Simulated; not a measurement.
C3H6FNSi, SMILES `CC[Si]1(F)C=N1`. Charge 0, multiplicity 1.

Cartesian coordinates in Å:
```
C 1.521 0.418 0.171
C 0.694 -0.605 -0.601
Si -1.114 -0.510 -0.228
F -1.886 -1.631 -1.055
C -1.995 0.805 0.537
N -1.717 -0.136 1.380
H 1.399 0.297 1.249
H 2.583 0.314 -0.059
H 1.225 1.440 -0.078
H 1.017 -1.626 -0.369
H 0.828 -0.489 -1.681
H -2.555 1.722 0.734
```

Question: What are the harmonic wavenumbers in cm⁻¹ at PBE0-D4/def2-TZVP (finite differences of forces, unscaled)? (An estimate is asked.)

Answer: the program gave: 65, 130, 174, 256, 276, 294, 350, 610, 692, 745, 824, 874, 953, 968, 1000, 1055, 1212, 1256, 1271, 1411, 1442, 1494, 1496, 1541, 3050, 3055, 3090, 3097, 3127, 3134.

Question: Is this a minimum?

Answer: Yes, all 30 modes are real.

Question: Give the ideal-gas thermochemistry at 298.15 K and 1 bar (rigid rotor, harmonic oscillator; point group C1, symmetry number 1).

Answer: Zero-point energy 232.9 kJ/mol; H(298) − E = 254.7 kJ/mol; entropy 353.5 J/(mol·K), of which translation 166.7, rotation 114.0, vibration 72.8; G(298) − E = 149.3 kJ/mol. Modes under 100 cm⁻¹ are hindered rotations or soft bends, so the harmonic entropy is rough.

Question: And at 400, 500, 600, 800 and 1000 K?

Answer: 
```json
{"T (K)": "400", "H − E (kJ/mol)": "267.3", "S (J/mol/K)": "389.8", "G − E (kJ/mol)": "111.4"}
{"T (K)": "500", "H − E (kJ/mol)": "282.0", "S (J/mol/K)": "422.4", "G − E (kJ/mol)": "70.8"}
{"T (K)": "600", "H − E (kJ/mol)": "298.5", "S (J/mol/K)": "452.4", "G − E (kJ/mol)": "27.0"}
{"T (K)": "800", "H − E (kJ/mol)": "335.8", "S (J/mol/K)": "505.9", "G − E (kJ/mol)": "-68.9"}
{"T (K)": "1000", "H − E (kJ/mol)": "377.4", "S (J/mol/K)": "552.3", "G − E (kJ/mol)": "-174.9"}
```

Question: Rotational constants (cm⁻¹)?

Answer: 0.1376, 0.08557, 0.05849.

Wall-clock times of runs on this molecule (12 atoms): PBE0-D4/def2-TZVP relaxation, 30 s; PBE0-D4/def2-TZVP vibrational analysis, 2.7 min. They ran on 4 threads of Intel Xeon Platinum 8375C. The hosts were shared, so the times are rough. The program was a development build.
